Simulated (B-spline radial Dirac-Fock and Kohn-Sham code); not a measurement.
# Compton profile of Ac⁷⁸⁺

System: Ac⁷⁸⁺, configuration 1s2 2s2 2p6 3s1.

Calculated with an atomic code on a B-spline grid, using the impulse approximation on Dirac-Fock densities. pz is in atomic units of momentum; subshell profiles are per electron, for a selection of subshells; open shells are spread over both j values by their weights.

```tsv
pz	J total	J 1s1/2	J 2s1/2	J 3s1/2
0	0.2129	0.00781	0.0274	0.0540
0.8	0.2122	0.00781	0.0274	0.0535
1	0.2119	0.00781	0.0273	0.0532
1.2	0.2115	0.00781	0.0273	0.0529
1.4	0.2110	0.00781	0.0273	0.0525
1.6	0.2104	0.00781	0.0272	0.0520
1.8	0.2098	0.00781	0.0271	0.0515
2	0.2090	0.00780	0.0271	0.0509
2.5	0.2070	0.00780	0.0269	0.0492
3	0.2045	0.00779	0.0267	0.0473
4	0.1987	0.00778	0.0261	0.0426
5	0.1918	0.00775	0.0254	0.0374
7	0.1768	0.00770	0.0235	0.0265
10	0.1554	0.00759	0.0201	0.0135
15	0.1287	0.00731	0.0139	0.00551
20	0.1068	0.00696	0.00840	0.00506
30	0.06513	0.00607	0.00240	0.00260
40	0.03750	0.00509	0.000858	0.000622
60	0.01469	0.00329	0.000676	0.000174
100	0.003835	0.00123	0.000318	9.48e-05
```

J(0) = 0.2129. The 2p3/2 subshell gives the largest part, 29 %.

Mean momentum ⟨p⟩ by subshell (a.u.): 1s1/2 105, 2s1/2 37.9, 2p1/2 49.1, 2p3/2 40.5, 3s1/2 21.0.
